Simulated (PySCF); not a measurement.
Two species compared at the same levels of theory.

First species: C4H11O2S (charge +1).
SMILES: `C[S+](C)(=O)CCO`

Second species: C₅H₅F₃S.
Structure used (GFN2-xTB), in Å, numbered top down from 1:
```xyz
14
C5H5F3S angstrom
F      0.626   -0.863   -1.790
C      1.272   -0.708   -0.629
F      2.410   -0.051   -0.910
F      1.631   -1.931   -0.217
C      0.437    0.025    0.422
C     -0.815   -0.762    0.702
C     -1.948   -0.172    0.346
S     -1.792    1.422   -0.329
C      0.028    1.413   -0.088
H      1.072    0.097    1.312
H     -0.744   -1.747    1.127
H     -2.939   -0.572    0.441
H      0.266    2.194    0.632
H      0.494    1.656   -1.042
```

Levels: CAM-B3LYP/def2-SVPD for HOMO energy, LUMO energy, HOMO–LUMO gap, static isotropic polarisability and electronic spatial extent ⟨r²⟩ about the centre of nuclear charge; TDDFT CAM-B3LYP/def2-SVPD for lowest singlet excitation; TDA CAM-B3LYP/def2-SVPD for lowest triplet excitation (Tamm–Dancoff); GFN2-xTB for rotational constant A and rotational constant C. Geometries: GFN2-xTB. Each structure is a single optimised conformer of the isolated species, non-relativistic unless stated; the electronic structure was computed with PySCF and density fitting.

Dipoles, sizes and rotational constants follow the conformer. The torsions of the flexible species, by atom-mapped SMILES:
- `[CH3:1][S+:2]([CH3:3])(=[O:4])[CH2:5][CH2:6][OH:7]`: C1–S2–C5–C6 83°, S2–C5–C6–O7 -55°, H–O7–C6–C5 -179°
- `[F:1][C:2]([F:3])([F:4])[C@@H:5]1[CH:6]=[CH:7][S:8][CH2:9]1`: F1–C2–C5–C6 60°

Values for the first species:

| Quantity | Value |
| --- | --- |
| HOMO energy | -14.10 eV |
| LUMO energy | -3.33 eV |
| HOMO–LUMO gap | 10.77 eV |
| Lowest singlet excitation | 7.52 eV |
| Lowest triplet excitation (Tamm–Dancoff) | 7.20 eV |
| Static isotropic polarisability | 72.4 au |
| Electronic spatial extent ⟨r²⟩ about the centre of nuclear charge | 929 bohr² |
| Rotational constant A | 3.417 GHz |
| Rotational constant C | 1.497 GHz |

Task: Estimate the same properties for the second species, and the change in each.

Result: 
| property | first | second | second less first |
| --- | --- | --- | --- |
| HOMO energy | -14.10 eV | -7.61 eV | +6.49 eV |
| LUMO energy | -3.33 eV | 0.80 eV | +4.13 eV |
| HOMO–LUMO gap | 10.77 eV | 8.41 eV | -2.36 eV |
| lowest singlet excitation | 7.52 eV | 4.92 eV | -2.60 eV |
| lowest triplet excitation (Tamm–Dancoff) | 7.20 eV | 3.65 eV | -3.55 eV |
| static isotropic polarisability | 72.4 au | 76.6 au | +4.2 au |
| electronic spatial extent ⟨r²⟩ about the centre of nuclear charge | 929 bohr² | 1289 bohr² | +360 bohr² |
| rotational constant A | 3.417 GHz | 2.831 GHz | -0.586 GHz |
| rotational constant C | 1.497 GHz | 0.880 GHz | -0.617 GHz |

On the first: The polarisability is 10.72 Å³ as a volume (1 au = 0.148185 Å³), or 1.10 au for each of the 66 electrons. No computed singlet falls in the visible range (750 to 380 nm, 1.65 to 3.26 eV); S1 lies 4.26 eV above its blue end.

On the second: No computed singlet falls in the visible range (750 to 380 nm, 1.65 to 3.26 eV); S1 lies 1.66 eV above its blue end. The principal polarisabilities are 61.1, 76.3 and 92.5 au; their mean is the isotropic value.

Run times: of two timed runs behind this (TDDFT CAM-B3LYP/def2-SVPD; inputs of 14 to 18 atoms), the shorter took 50 s of wall time and the longer 67 s, on one thread of AMD EPYC 7R13 (where recorded). Some hosts were shared with other jobs, which can slow a run.
